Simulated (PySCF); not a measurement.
ClF, charge +1, doublet, geometry from GFN2-xTB (a state made from the parent by changing its charge; the spin is typed, not shown lowest); HF/6-31G* run with PySCF.

Starting point, a job that works:

PySCF was given this input:
```python
from pyscf import gto, scf

mol = gto.Mole()
mol.atom = '''
    F    -0.00000000   -0.00000000   -1.04610145
    Cl    0.00000000    0.00000000    0.55381842
'''
mol.basis = '6-31g*'
mol.charge = 1
mol.spin = 1
mol.verbose = 4
mol.build()

mf = scf.UHF(mol)
mf.kernel()
mf.analyze()
```

It converges to -558.37668 Eh.

Edit:
```diff
 mol.spin = 1
+mol.max_memory = 4
 mol.build()
```

Task: What happens when this is run?

Result: max_memory was typed in GB, but PySCF reads MB. The program accepts it and gives the same energy as the correct input, -558.37668 Eh, so here the slip does no harm.

Edit:
```diff
 mf = scf.UHF(mol)
+mf.max_cycle = 2
 mf.kernel()
```

Task: Predict the outcome of the edited job.

Result: max_cycle is too small for the SCF. The run doesn't converge: `SCF not converged.`.

Edit:
```diff
 '''
-mol.basis = '6-31g*'
+mol.basis = '6-331g*'
 mol.charge = 1
```

Task: Predict the outcome of the edited job.

Result: The basis name is misspelt as 6-331g*. The program stops before any SCF cycle: `pyscf.lib.exceptions.BasisNotFoundError: 6-331g*`.

Edit:
```diff
-    Cl    0.00000000    0.00000000    0.55381842
+CI    0.00000000    0.00000000    0.55381842
 '''
```

Task: What happens when this is run?

Result: The element symbol of atom 2 was typed as CI. The program stops before any SCF cycle: `RuntimeError: Unsupported atom symbol CI`.
